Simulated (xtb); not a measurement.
H7Si3, charge +1, singlet, geometry from GFN2-xTB (a state made from the parent by changing its charge); GFN0-xTB run with xtb.

The xtb input:
```
$ xtb mol.xyz --gfn 0 --chrg 1 --etemp 3000 --json

# file mol.xyz
10

Si     1.99021143     0.48810223    -0.27569413
Si     0.02973324    -0.83196335    -0.18771791
Si    -1.95702212     0.31208490     0.45284327
H      3.42755488     0.24164392    -0.08415758
H      2.00307832     1.91755025    -0.60949375
H      0.09035199    -1.37894484    -1.55796462
H      0.50634798    -1.92392707     0.68489403
H     -3.04730110    -0.65603819     0.44410341
H     -2.15722693     1.38834973    -0.51630882
H     -1.70372071     0.85623309     1.78689012
```

Write the output that xtb gives for this input, abridged.


```
   ID    Z sym.   atoms
    1   14 Si     1-3
    2    1 H      4-10

           -------------------------------------------------
          |                Calculation Setup                |
           -------------------------------------------------

           -------------------------------------------------
          |                 G F N 0 - x T B                 |
           -------------------------------------------------

          ...................................................
          :                      SETUP                      :
          :.................................................:
          :  # basis functions                  44          :
          :  # atomic orbitals                  41          :
          :  # shells                           23          :
          :  # electrons                        18          :
          :  electronic temp.         3000.0000000     K    :
          :  accuracy                    1.0000000          :
          :  -> integral cutoff          0.2500000E+02      :
          :  -> integral neglect         0.1000000E-07      :
          ...................................................

         :::::::::::::::::::::::::::::::::::::::::::::::::::::
         ::                     SUMMARY                     ::
         :::::::::::::::::::::::::::::::::::::::::::::::::::::
         :: total energy              -7.664768019365 Eh    ::
         :: gradient norm              0.031892458807 Eh/a0 ::
         :: HOMO-LUMO gap              1.624830307598 eV    ::
         ::.................................................::
         :: H0 energy                 -9.011237733963 Eh    ::
         :: repulsion energy           0.089864661049 Eh    ::
         :: electrostat energy         1.258588824835 Eh    ::
         :: -> Gsolv                   0.000000000000 Eh    ::
         ::    -> Gsasa                0.000000000000 Eh    ::
         ::    -> Gshift               0.000000000000 Eh    ::
         :: dispersion energy         -0.001983771285 Eh    ::
         :: short-range corr.          0.000000000000 Eh    ::
         :: add. restraining           0.000000000000 Eh    ::
         :: total charge               1.000000000000 e     ::
         :::::::::::::::::::::::::::::::::::::::::::::::::::::

           -------------------------------------------------
          |                Property Printout                |
[...]
      -------------------------------------------------------------
                  HL-Gap            0.0597114 Eh            1.6248 eV
             Fermi-level            0.0000000 Eh            0.0000 eV

     #   Z          covCN         q      C6AA      α(0)
     1  14 Si       2.756     0.395   204.235    30.634
     2  14 Si       3.667     0.308   144.322    22.220
     3  14 Si       3.672     0.397   141.078    21.967
     4   1 H        0.916     0.004     2.989     2.704
     5   1 H        0.917    -0.015     3.343     2.860
     6   1 H        0.914    -0.022     3.467     2.912
     7   1 H        0.914    -0.021     3.442     2.902
     8   1 H        0.920    -0.005     3.142     2.772
     9   1 H        0.919    -0.021     3.448     2.904
    10   1 H        0.918    -0.022     3.461     2.910

 Mol. C6AA /au·bohr⁶  :       2570.908255
 Mol. C8AA /au·bohr⁸  :     134006.427483
 Mol. α(0) /au        :         94.784925

Wiberg/Mayer (AO) data.
largest (>0.10) Wiberg bond orders for each atom

 ---------------------------------------------------------------------------
     #   Z sym  total        # sym  WBO       # sym  WBO       # sym  WBO
 ---------------------------------------------------------------------------
     1  14 Si   2.855 --     2 Si   0.910     5 H    0.884     4 H    0.883
     2  14 Si   3.692 --     3 Si   0.923     1 Si   0.910     7 H    0.833
                             6 H    0.831
     3  14 Si   3.665 --     2 Si   0.923     9 H    0.865    10 H    0.864
                             8 H    0.864
     4   1 H    0.932 --     1 Si   0.883
     5   1 H    0.934 --     1 Si   0.884
     6   1 H    0.924 --     2 Si   0.831
     7   1 H    0.925 --     2 Si   0.833
     8   1 H    0.916 --     3 Si   0.864
     9   1 H    0.914 --     3 Si   0.865
    10   1 H    0.914 --     3 Si   0.864
 ---------------------------------------------------------------------------

Topologies differ in total number of bonds
Writing topology from bond orders to xtbtopo.mol

 dipole moment from electron density (au)
     X       Y       Z
   1.4943   0.3202  -0.1353  total (Debye):    3.900

           -------------------------------------------------
          | TOTAL ENERGY               -7.664768019365 Eh   |
          | GRADIENT NORM               0.031892458807 Eh/α |
          | HOMO-LUMO GAP               1.624830307598 eV   |
           -------------------------------------------------

normal termination of xtb
```
